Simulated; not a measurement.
```yaml
crystal:
  periodic: [false, false, false]
  atoms:
    - {symbol: Ga, position_ang: [0.019649, 0.013800, -1.883630]}
    - {symbol: N, position_ang: [-0.002026, -0.001304, 0.183993]}
    - {symbol: C, position_ang: [0.658180, 1.244889, 0.638241]}
    - {symbol: C, position_ang: [-1.421012, -0.053505, 0.606970]}
    - {symbol: C, position_ang: [0.743224, -1.204966, 0.621050]}
    - {symbol: H, position_ang: [0.678610, 1.300006, 1.748276]}
    - {symbol: H, position_ang: [0.105022, 2.109857, 0.226461]}
    - {symbol: H, position_ang: [1.689893, 1.265340, 0.239643]}
    - {symbol: H, position_ang: [-1.945680, 0.830453, 0.198238]}
    - {symbol: H, position_ang: [-1.884120, -0.964332, 0.183132]}
    - {symbol: H, position_ang: [-1.503416, -0.065413, 1.715430]}
    - {symbol: H, position_ang: [0.249157, -2.100575, 0.199718]}
    - {symbol: H, position_ang: [1.772605, -1.149848, 0.219755]}
    - {symbol: H, position_ang: [0.770482, -1.272561, 1.730249]}
    - {symbol: F, position_ang: [1.771078, 0.072059, -2.190146]}
    - {symbol: F, position_ang: [-0.899616, 1.501890, -2.208168]}
    - {symbol: F, position_ang: [-0.802021, -1.525783, -2.229201]}
basis:
  gaussian: {orbitals: aug-cc-pVDZ}
magnetization: {spin_polarized: true, initial_magnetization: 4}
hamiltonian: {xc: {name: wB97X-V}, pseudopotentials: {relativity: scalar}}
scf: {omitted_lower_state_checks: [starts]}
```

```sh
$ dft run in.yaml --threads 4 --pin off --events-out ev --progress --plain --max-ram 4787MiB
```

(1) Does this run fit into the memory that it is given?

## Answers

(1) No. It has 278 basis functions, and the program plans for 6 GiB where 5 GiB are given.

The calculation behind this (17 atoms in its input) lasted 17 s of wall time on 4 threads of AMD EPYC. The host was shared, so the time is rough. The program was a development build.
